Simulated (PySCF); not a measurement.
PySCF input file for FOS, SMILES O=[S]F (connectivity only; charge and spin as stated), charge -1, multiplicity 1, PBE/def2-TZVPD. The structure is a stationary point at PBE0-D3(BJ)/def2-TZVPD. The spin state was assumed, not searched. The isomer is the one that the SMILES or the coordinates give; other isomers of the formula were not compared.

```python
import numpy as np
from pyscf import gto, scf, dft, lo
from pyscf.data import radii
from pyscf.prop.polarizability import rks as pol

mol = gto.M(
    atom='''
    O     0.57372841   -1.22823954    0.00000000
    S    -0.49275297   -0.14853102    0.00000000
    F     0.36602447    1.35582363    0.00000000
    ''',
    basis='def2-TZVPD',
    charge=-1,
    spin=0,
    symmetry=True,
    max_memory=1600,
    verbose=4,
)
mf = dft.RKS(mol, xc='pbe').density_fit(auxbasis='def2-universal-jkfit')
mf.grids.level = 3
mf.conv_tol = 1e-10
mf.max_cycle = 100
mf.kernel()
mf.analyze()

# [left out here: the lines that compute and print the populations, bond orders, multipoles, ESP charges and polarizability]
```

It prints:

```
PySCF version 2.14.0

[INPUT] verbose = 4
[INPUT] num. atoms = 3
[INPUT] num. electrons = 34
[INPUT] charge = -1
[INPUT] spin (= nelec alpha-beta = 2S) = 0
[INPUT] symmetry True subgroup None
[INPUT] Mole.unit = angstrom
[INPUT] Symbol           X                Y                Z      unit          X                Y                Z       unit  Magmom
[INPUT]  1 O      0.573728410000  -1.228239540000   0.000000000000 AA    1.084189564782  -2.321036345962   0.000000000000 Bohr   0.0
[INPUT]  2 S     -0.492752970000  -0.148531020000   0.000000000000 AA   -0.931168160366  -0.280682948802   0.000000000000 Bohr   0.0
[INPUT]  3 F      0.366024470000   1.355823630000   0.000000000000 AA    0.691686003189   2.562135333914   0.000000000000 Bohr   0.0

nuclear repulsion = 103.320162804491
point group symmetry = Cs
symmetry origin: [-5.72644316e-10  1.71793279e-09  0.00000000e+00]
symmetry axis x: [1.0000000e+00 4.5633621e-09 0.0000000e+00]
symmetry axis y: [-4.5633621e-09  1.0000000e+00  0.0000000e+00]
symmetry axis z: [0. 0. 1.]
num. orbitals of irrep A' = 85
num. orbitals of irrep A" = 41
number of shells = 44
number of NR pGTOs = 182
number of NR cGTOs = 126
basis = def2-TZVPD
ecp = {}


[settings echo left out]
init E= -573.24521974151
HOMO (A") = -0.210339593135602  LUMO (A') = -0.111192651155775  gap/eV = 2.69793
cycle= 1 E= -572.824537064849  delta_E= 0.421  |g|= 1.06  |ddm|= 1.55
HOMO (A') = 0.150942031461432  LUMO (A") = 0.16701237149508  gap/eV = 0.43730
cycle= 2 E= -568.73269395652  delta_E= 4.09  |g|= 3.44  |ddm|= 10.9
HOMO (A") = 0.0314050686630036  LUMO (A') = 0.116919544234096  gap/eV = 2.32697
cycle= 3 E= -572.902808714096  delta_E= -4.17  |g|= 0.813  |ddm|= 10.9
HOMO (A") = 0.060326496797428  LUMO (A') = 0.119696089567748  gap/eV = 1.61553
cycle= 4 E= -573.003702170528  delta_E= -0.101  |g|= 0.464  |ddm|= 0.655
HOMO (A") = 0.0800392563780132  LUMO (A') = 0.134736350307263  gap/eV = 1.48838
[...]
MO #14 (A' #12), energy= -0.103545063418354 occ= 2
MO #15 (A" #3), energy= -0.0876291213106146 occ= 2
MO #16 (A' #13), energy= -0.0575950360168458 occ= 2
MO #17 (A" #4), energy= 0.0736833623385476 occ= 2
MO #18 (A' #14), energy= 0.131791492703038 occ= 0
MO #19 (A' #15), energy= 0.144116909449348 occ= 0
MO #20 (A" #5), energy= 0.155359026916321 occ= 0
MO #21 (A' #16), energy= 0.159451584750975 occ= 0
MO #22 (A' #17), energy= 0.177635094475055 occ= 0
MO #23 (A' #18), energy= 0.219042655532467 occ= 0
MO #24 (A' #19), energy= 0.236881217043564 occ= 0
MO #25 (A' #20), energy= 0.243745199243405 occ= 0
MO #26 (A" #6), energy= 0.251087832127801 occ= 0
MO #27 (A' #21), energy= 0.265662913329193 occ= 0
MO #28 (A" #7), energy= 0.271968201975636 occ= 0
MO #29 (A' #22), energy= 0.302658775478602 occ= 0
MO #30 (A" #8), energy= 0.346397321802892 occ= 0
MO #31 (A' #23), energy= 0.362274896737268 occ= 0
MO #32 (A" #9), energy= 0.38254882842446 occ= 0
MO #33 (A' #24), energy= 0.384858474126121 occ= 0
MO #34 (A' #25), energy= 0.400598329518668 occ= 0
MO #35 (A' #26), energy= 0.419641421560997 occ= 0
MO #36 (A' #27), energy= 0.440849198279538 occ= 0
MO #37 (A' #28), energy= 0.541742711305009 occ= 0
MO #38 (A" #10), energy= 0.555155393492146 occ= 0
MO #39 (A' #29), energy= 0.573553832891566 occ= 0
MO #40 (A" #11), energy= 0.582646223013011 occ= 0
MO #41 (A' #30), energy= 0.600610585327205 occ= 0
MO #42 (A" #12), energy= 0.625400567317504 occ= 0
MO #43 (A' #31), energy= 0.625661636941327 occ= 0
MO #44 (A" #13), energy= 0.645900682549456 occ= 0
MO #45 (A' #32), energy= 0.662584921837275 occ= 0
MO #46 (A' #33), energy= 0.714176209563373 occ= 0
MO #47 (A" #14), energy= 0.735442310247619 occ= 0
MO #48 (A' #34), energy= 0.73652347482266 occ= 0
MO #49 (A" #15), energy= 0.7493839143036 occ= 0
MO #50 (A' #35), energy= 0.779831556552388 occ= 0
MO #51 (A" #16), energy= 0.805036496868123 occ= 0
MO #52 (A' #36), energy= 0.829747468393812 occ= 0
MO #53 (A' #37), energy= 0.856612205151348 occ= 0
MO #54 (A' #38), energy= 0.933581326054939 occ= 0
MO #55 (A" #17), energy= 0.971060497662292 occ= 0
MO #56 (A' #39), energy= 0.983563918914823 occ= 0
MO #57 (A" #18), energy= 1.01895020106003 occ= 0
MO #58 (A' #40), energy= 1.03210156912613 occ= 0
MO #59 (A' #41), energy= 1.05093875255213 occ= 0
MO #60 (A' #42), energy= 1.13379345556734 occ= 0
MO #61 (A' #43), energy= 1.16958115188493 occ= 0
MO #62 (A' #44), energy= 1.21192564797442 occ= 0
MO #63 (A' #45), energy= 1.38951287926152 occ= 0
MO #64 (A" #19), energy= 1.66620883940073 occ= 0
MO #65 (A' #46), energy= 1.66941214934488 occ= 0
MO #66 (A" #20), energy= 1.70154735096138 occ= 0
MO #67 (A' #47), energy= 1.71662149427457 occ= 0
MO #68 (A' #48), energy= 1.75390708443182 occ= 0
MO #69 (A" #21), energy= 1.75881037402752 occ= 0
MO #70 (A' #49), energy= 1.77064824829731 occ= 0
MO #71 (A" #22), energy= 1.89546693955099 occ= 0
MO #72 (A' #50), energy= 1.91077757892224 occ= 0
MO #73 (A" #23), energy= 1.93640647826121 occ= 0
MO #74 (A' #51), energy= 2.01018925861308 occ= 0
MO #75 (A" #24), energy= 2.01120676586993 occ= 0
MO #76 (A" #25), energy= 2.04718175336998 occ= 0
MO #77 (A' #52), energy= 2.08115710060156 occ= 0
MO #78 (A' #53), energy= 2.15602568313106 occ= 0
MO #79 (A' #54), energy= 2.33589553764195 occ= 0
MO #80 (A' #55), energy= 2.36683358926311 occ= 0
MO #81 (A" #26), energy= 2.39969557729058 occ= 0
MO #82 (A' #56), energy= 2.43913892187471 occ= 0
MO #83 (A" #27), energy= 2.47458181784979 occ= 0
MO #84 (A' #57), energy= 2.54108484514796 occ= 0
MO #85 (A" #28), energy= 2.63682282035372 occ= 0
MO #86 (A' #58), energy= 2.67698870528398 occ= 0
MO #87 (A' #59), energy= 2.80811848494969 occ= 0
MO #88 (A" #29), energy= 3.01960213260178 occ= 0
MO #89 (A' #60), energy= 3.09783371396259 occ= 0
MO #90 (A' #61), energy= 3.16591030641062 occ= 0
MO #91 (A' #62), energy= 3.23032310378907 occ= 0
MO #92 (A" #30), energy= 3.44543725328657 occ= 0
MO #93 (A' #63), energy= 3.5251780283697 occ= 0
MO #94 (A' #64), energy= 3.77418175492343 occ= 0
MO #95 (A' #65), energy= 3.98844703713854 occ= 0
MO #96 (A' #66), energy= 4.32682700537036 occ= 0
MO #97 (A" #31), energy= 5.25674083774538 occ= 0
MO #98 (A' #67), energy= 5.26312041988579 occ= 0
MO #99 (A" #32), energy= 5.31803422063476 occ= 0
MO #100 (A' #68), energy= 5.33101926773425 occ= 0
MO #101 (A" #33), energy= 5.55099947084761 occ= 0
MO #102 (A' #69), energy= 5.56371622487662 occ= 0
MO #103 (A' #70), energy= 5.58107597027833 occ= 0
MO #104 (A" #34), energy= 6.50277982616712 occ= 0
MO #105 (A' #71), energy= 6.51488850521542 occ= 0
MO #106 (A" #35), energy= 6.72857376401483 occ= 0
MO #107 (A' #72), energy= 6.73030067976908 occ= 0
MO #108 (A" #36), energy= 6.95477852498089 occ= 0
MO #109 (A' #73), energy= 6.95619928690008 occ= 0
MO #110 (A" #37), energy= 6.95817266269572 occ= 0
MO #111 (A' #74), energy= 6.97603754334437 occ= 0
MO #112 (A' #75), energy= 7.03120965264091 occ= 0
MO #113 (A" #38), energy= 7.05949012737936 occ= 0
MO #114 (A' #76), energy= 7.07504679136345 occ= 0
MO #115 (A' #77), energy= 7.1434332494321 occ= 0
MO #116 (A" #39), energy= 8.51598174807747 occ= 0
MO #117 (A' #78), energy= 8.52826422901836 occ= 0
MO #118 (A" #40), energy= 8.59944440191327 occ= 0
MO #119 (A' #79), energy= 8.6307244675316 occ= 0
MO #120 (A" #41), energy= 8.9221425525355 occ= 0
MO #121 (A' #80), energy= 8.95884996520932 occ= 0
MO #122 (A' #81), energy= 9.26394040707444 occ= 0
MO #123 (A' #82), energy= 9.57485490746596 occ= 0
MO #124 (A' #83), energy= 19.6670480438411 occ= 0
MO #125 (A' #84), energy= 43.4346445475367 occ= 0
MO #126 (A' #85), energy= 56.7215723976999 occ= 0
 ** Mulliken pop on meta-lowdin orthogonal AOs  **
 ** Mulliken pop  **
pop of  0 O 1s            1.99993
pop of  0 O 2s            1.81703
pop of  0 O 3s            0.01305
pop of  0 O 4s            0.00477
pop of  0 O 5s            0.00198
pop of  0 O 6s            0.00058
pop of  0 O 2px           1.53399
pop of  0 O 2py           1.49808
pop of  0 O 2pz           1.90745
pop of  0 O 3px           0.00349
pop of  0 O 3py           0.00447
pop of  0 O 3pz           0.01436
pop of  0 O 4px           0.00062
pop of  0 O 4py           0.00060
pop of  0 O 4pz           0.00092
pop of  0 O 5px           0.00077
pop of  0 O 5py           0.00080
pop of  0 O 5pz           0.00299
pop of  0 O 3dxy          0.00743
pop of  0 O 3dyz          0.00200
pop of  0 O 3dz^2         0.00268
pop of  0 O 3dxz          0.00203
pop of  0 O 3dx2-y2       0.00459
pop of  0 O 4dxy          0.00115
pop of  0 O 4dyz          0.00005
pop of  0 O 4dz^2         0.00062
pop of  0 O 4dxz          0.00035
pop of  0 O 4dx2-y2       0.00048
pop of  0 O 5dxy          0.00021
pop of  0 O 5dyz          0.00133
pop of  0 O 5dz^2         0.00030
pop of  0 O 5dxz          0.00240
pop of  0 O 5dx2-y2       0.00086
pop of  0 O 4f-3          0.00042
pop of  0 O 4f-2          0.00027
pop of  0 O 4f-1          0.00019
pop of  0 O 4f+0          0.00022
pop of  0 O 4f+1          0.00020
pop of  0 O 4f+2          0.00001
pop of  0 O 4f+3          0.00044
pop of  1 S 1s            1.99999
pop of  1 S 2s            1.99962
pop of  1 S 3s            1.76397
pop of  1 S 4s            0.02291
pop of  1 S 5s            0.00172
pop of  1 S 6s            0.00058
pop of  1 S 2px           1.99980
pop of  1 S 2py           1.99976
pop of  1 S 2pz           1.99990
pop of  1 S 3px           0.99728
pop of  1 S 3py           0.70045
pop of  1 S 3pz           1.95143
pop of  1 S 4px           0.00559
pop of  1 S 4py           0.01414
pop of  1 S 4pz           0.03178
pop of  1 S 5px           0.00113
pop of  1 S 5py           0.00218
pop of  1 S 5pz           0.00720
pop of  1 S 6px           0.00022
pop of  1 S 6py           0.00008
pop of  1 S 6pz           0.00253
pop of  1 S 7px           0.00004
pop of  1 S 7py           0.00008
pop of  1 S 7pz           0.00132
pop of  1 S 3dxy          0.01312
pop of  1 S 3dyz          0.02429
pop of  1 S 3dz^2         0.00724
pop of  1 S 3dxz          0.03384
pop of  1 S 3dx2-y2       0.03419
pop of  1 S 4dxy          0.00171
pop of  1 S 4dyz          0.00038
pop of  1 S 4dz^2         0.00026
pop of  1 S 4dxz          0.00954
pop of  1 S 4dx2-y2       0.00044
pop of  1 S 5dxy          0.00086
pop of  1 S 5dyz          0.00123
pop of  1 S 5dz^2         0.00013
pop of  1 S 5dxz          0.01028
pop of  1 S 5dx2-y2       0.00070
pop of  1 S 4f-3          0.00082
pop of  1 S 4f-2          0.00043
pop of  1 S 4f-1          0.00040
pop of  1 S 4f+0          0.00061
pop of  1 S 4f+1          0.00048
pop of  1 S 4f+2          0.00009
pop of  1 S 4f+3          0.00070
pop of  2 F 1s            1.99995
pop of  2 F 2s            1.93108
pop of  2 F 3s            0.00518
pop of  2 F 4s            0.00277
pop of  2 F 5s            0.00298
pop of  2 F 6s            0.00172
pop of  2 F 2px           1.85976
pop of  2 F 2py           1.70837
pop of  2 F 2pz           1.97877
pop of  2 F 3px           0.00424
pop of  2 F 3py           0.00334
pop of  2 F 3pz           0.00460
pop of  2 F 4px           0.00051
pop of  2 F 4py           0.00146
pop of  2 F 4pz           0.00100
pop of  2 F 5px           0.00081
pop of  2 F 5py           0.00079
pop of  2 F 5pz           0.00250
pop of  2 F 3dxy          0.00192
pop of  2 F 3dyz          0.00066
pop of  2 F 3dz^2         0.00070
pop of  2 F 3dxz          0.00059
pop of  2 F 3dx2-y2       0.00127
pop of  2 F 4dxy          0.00070
pop of  2 F 4dyz          0.00010
pop of  2 F 4dz^2         0.00027
pop of  2 F 4dxz          0.00093
pop of  2 F 4dx2-y2       0.00062
pop of  2 F 5dxy          0.00027
pop of  2 F 5dyz          0.00002
pop of  2 F 5dz^2         0.00030
pop of  2 F 5dxz          0.00154
pop of  2 F 5dx2-y2       0.00049
pop of  2 F 4f-3          0.00004
pop of  2 F 4f-2          0.00002
pop of  2 F 4f-1          0.00004
pop of  2 F 4f+0          0.00002
pop of  2 F 4f+1          0.00002
pop of  2 F 4f+2          0.00001
pop of  2 F 4f+3          0.00010
 [note: PySCF takes these on meta-Lowdin orbitals]
 ** Mulliken atomic charges  **
charge of    0O =     -0.83412
charge of    1S =      0.35457
charge of    2F =     -0.52046

WARN: System has nonzero charge -1; the dipole moment is origin-dependent.
Location of origin: [0. 0. 0.]

Dipole moment(X, Y, Z, Debye): -0.43859,  0.86509,  0.00000
Mulliken charges [-0.4825 -0.2127 -0.3048] spin [0. 0. 0.]
lowdin charges [-0.8036  0.3979 -0.5943] spin [0. 0. 0.]
meta_lowdin charges [-0.8341  0.3546 -0.5205] spin [0. 0. 0.]
IAO charges [-0.9373  0.4929 -0.5556] spin [0. 0. 0.]
bond order O1-S2: Mayer 1.432, Wiberg (Lowdin) 3.245
bond order O1-F3: Mayer 0.069, Wiberg (Lowdin) 0.424
bond order S2-F3: Mayer 0.643, Wiberg (Lowdin) 1.964
dipole / D [-0.4386  0.8651  0.    ] traceless quadrupole (Buckingham) / D A [[ 2.5961  2.152   0.    ]
 [ 2.152  -3.3658  0.    ]
 [ 0.      0.      0.7697]]
ESP charges [-0.3717 -0.3865 -0.2418]
Isotropic polarizability 50.9380651666
Polarizability anisotropy 12.8098808882
```

The calculation finished and met its thresholds. The polarizabilities are in bohr³. The printed anisotropy is formed from the diagonal elements of the tensor only; in these axes the tensor also has an xy element of −3.98 bohr³, so the full, rotation-invariant anisotropy is larger than 12.81. The Wiberg indices in the Löwdin basis are inflated by the large, diffuse basis set and should not be read as bond multiplicities.
